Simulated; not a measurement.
Values are calculated unless marked as measured or tabulated.
Og, 118 electrons, occupied as [Rn] 5f14 6d10 7s2 7p6 (a chosen configuration; the ground configuration is not known). Code: a radial shooting solver on a logarithmic mesh with Libxc functionals. Model: scalar-relativistic Kohn-Sham, PBE, spin-polarised, spherical densities, point nucleus.

Normalised radial functions P(r) = r R(r), r in bohr:

| r | 7s | 7p |
|---|---|---|
| 0.001096 | 0.0895 | 0.0033 |
| 0.001509 | 0.0966 | 0.0053 |
| 0.002062 | 0.1003 | 0.0083 |
| 0.002839 | 0.0983 | 0.0131 |
| 0.003879 | 0.0874 | 0.0201 |
| 0.005299 | 0.0642 | 0.0303 |
| 0.007298 | 0.0248 | 0.0446 |
| 0.00997 | -0.0281 | 0.0620 |
| 0.01373 | -0.0880 | 0.0804 |
| 0.01876 | -0.1308 | 0.0915 |
| 0.02583 | -0.1249 | 0.0825 |
| 0.03529 | -0.0437 | 0.0396 |
| 0.04821 | 0.0936 | -0.0369 |
| 0.06639 | 0.1880 | -0.1115 |
| 0.0907 | 0.0994 | -0.1040 |
| 0.1249 | -0.1515 | 0.0269 |
| 0.1706 | -0.2423 | 0.1590 |
| 0.235 | 0.0621 | 0.0820 |
| 0.321 | 0.3456 | -0.1620 |
| 0.4386 | 0.0442 | -0.1939 |
| 0.604 | -0.4670 | 0.1351 |
| 0.8251 | -0.2664 | 0.3470 |
| 1.136 | 0.5055 | 0.0656 |
| 1.552 | 0.9108 | -0.4320 |
| 2.138 | 0.6973 | -0.6983 |
| 2.921 | 0.3087 | -0.6085 |
| 3.99 | 0.0792 | -0.3552 |
| 5.495 | 0.0101 | -0.1379 |
| 7.507 | 0.0006 | -0.0348 |

7s: eigenvalue -28.626 eV, 6 radial nodes at r = 0.00852, 0.0392, 0.104, 0.224, 0.449, 0.928 bohr, <r> = 1.77 bohr, 90 % of the charge inside 2.52 bohr. 7p: eigenvalue -7.089 eV, 5 radial nodes at r = 0.0420, 0.119, 0.262, 0.540, 1.18 bohr, <r> = 2.70 bohr, 90 % of the charge inside 4.00 bohr.

Time and hardware: the calculation behind this took 0.54 s of wall time on one thread (processor not recorded).
